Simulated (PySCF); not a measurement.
C$_{3}$H$_{8}$AlClO (SMILES C[CH](C)[Al]([OH])[Cl]), singlet, at a GFN2-xTB geometry (such geometries of metal compounds can be far from the true shape); PBE0/6-31G, IEF-PCM(toluene) in PySCF.

Here is a job for PySCF.
```python
from pyscf import gto, scf, dft, solvent

mol = gto.Mole()
mol.atom = '''
    Al    0.203443    0.320491    0.522182
    Cl   -0.363597   -1.066646    1.905996
    O     0.599337    1.836144    1.020723
    H     0.827634    2.719766    1.270142
    C     0.341926   -0.126738   -1.452399
    C     0.004624    1.085540   -2.324972
    C    -0.518175   -1.339461   -1.820255
    H     1.386553   -0.394261   -1.670151
    H     0.202779    0.870964   -3.376200
    H    -1.045117    1.355587   -2.223933
    H     0.604692    1.945272   -2.032354
    H    -0.295832   -2.182864   -1.167023
    H    -0.332047   -1.645937   -2.850741
    H    -1.577208   -1.107128   -1.720069
'''
mol.basis = '6-31g'
mol.charge = 0
mol.spin = 0
mol.verbose = 4
mol.build()

mf = dft.RKS(mol)
mf.xc = 'pbe0'
mf = mf.PCM()
mf.with_solvent.method = 'IEF-PCM'
mf.with_solvent.eps = 2.3741
mf.kernel()
```

Q: What does PySCF print? Leave out banner, timings and long lists.

A: 
```
PySCF version 2.14.0

[INPUT] verbose = 4
[INPUT] num. atoms = 14
[INPUT] num. electrons = 64
[INPUT] charge = 0
[INPUT] spin (= nelec alpha-beta = 2S) = 0
[INPUT] symmetry False subgroup None
[INPUT] Mole.unit = angstrom
[INPUT] Symbol           X                Y                Z      unit          X                Y                Z       unit  Magmom
[...]
nuclear repulsion = 348.069288069935
number of shells = 50
number of NR pGTOs = 212
number of NR cGTOs = 78
basis = 6-31g
ecp = {}

******** <class 'pyscf.solvent._attach_solvent.PCMRKS'> ********
method = PCMRKS
initial guess = minao
damping factor = 0
level_shift factor = 0
DIIS = <class 'pyscf.scf.diis.CDIIS'>
diis_start_cycle = 1
diis_space = 8
diis_damp = 0
SCF conv_tol = 1e-09
SCF conv_tol_grad = None
SCF max_cycles = 50
direct_scf = True
direct_scf_tol = 1e-13
XC library pyscf.dft.libxc version 7.1.2
    S. Lehtola, C. Steigemann, M. J. T. Oliveira, and M. A. L. Marques,  SoftwareX 7, 1–5 (2018)
XC functionals = pbe0
    C. Adamo and V. Barone,  J. Chem. Phys. 110, 6158 (1999)
    M. Ernzerhof and G. E. Scuseria,  J. Chem. Phys. 110, 5029 (1999)
radial grids:
    Treutler-Ahlrichs [JCP 102, 346 (1995); DOI:10.1063/1.469408] (M4) radial grids

becke partition: Becke, JCP 88, 2547 (1988); DOI:10.1063/1.454033
pruning grids: <function nwchem_prune>
grids dens level: 3
symmetrized grids: False
atomic radii adjust function: <function treutler_atomic_radii_adjust>
small_rho_cutoff = 0
******** <class 'pyscf.solvent.pcm.PCM'> (In testing) ********

WARN: PCM is an experimental feature. It is still in testing.
Features and APIs may be changed in the future.

lebedev_order = 29 (302 grids per sphere)
eps = 2.3741
frozen = False
Set gradient conv threshold to 3.16228e-05
Initial guess from minao.
tot grids = 172960
PCM E_diel = -0.000355966358637741
Solvent Energy = -0.000355966358637741
init E= -896.87472027094
[...]
PCM E_diel = -0.00792243291280183
Solvent Energy = -0.00792243291280183
cycle= 1 E= -896.346663778319  delta_E= 0.528  |g|= 0.839  |ddm|= 3.23
[...]
PCM E_diel = -0.00740827187868645
Solvent Energy = -0.00740827187868645
cycle= 2 E= -896.122032410787  delta_E= 0.225  |g|= 1.34  |ddm|= 1.78
[...]
PCM E_diel = -0.00509453454878821
Solvent Energy = -0.00509453454878821
cycle= 3 E= -896.492519667744  delta_E= -0.37  |g|= 0.159  |ddm|= 1.17
[...]
PCM E_diel = -0.00552966406815436
Solvent Energy = -0.00552966406815436
cycle= 4 E= -896.498539473484  delta_E= -0.00602  |g|= 0.0411  |ddm|= 0.206
[...]
PCM E_diel = -0.00553562106294866
Solvent Energy = -0.00553562106294866
cycle= 5 E= -896.498972536683  delta_E= -0.000433  |g|= 0.0111  |ddm|= 0.0497
[...]
PCM E_diel = -0.00548098174995357
Solvent Energy = -0.00548098174995357
cycle= 6 E= -896.49900862497  delta_E= -3.61e-05  |g|= 0.00173  |ddm|= 0.0158
[...]
PCM E_diel = -0.00548382284273699
Solvent Energy = -0.00548382284273699
cycle= 7 E= -896.499009378328  delta_E= -7.53e-07  |g|= 0.000498  |ddm|= 0.00215
[...]
PCM E_diel = -0.00548460386927951
Solvent Energy = -0.00548460386927951
cycle= 8 E= -896.499009444726  delta_E= -6.64e-08  |g|= 6.9e-05  |ddm|= 0.000551
[...]
PCM E_diel = -0.00548444647485146
Solvent Energy = -0.00548444647485146
cycle= 9 E= -896.499009446155  delta_E= -1.43e-09  |g|= 1.29e-05  |ddm|= 0.000113
[...]
PCM E_diel = -0.00548450614391381
Solvent Energy = -0.00548450614391381
cycle= 10 E= -896.499009446203  delta_E= -4.82e-11  |g|= 3.15e-06  |ddm|= 2.48e-05
[...]
PCM E_diel = -0.00548450095967206
Solvent Energy = -0.00548450095967206
Extra cycle  E= -896.499009446206  delta_E= -3.18e-12  |g|= 4.44e-06  |ddm|= 7.3e-06
converged SCF energy = -896.499009446206
```
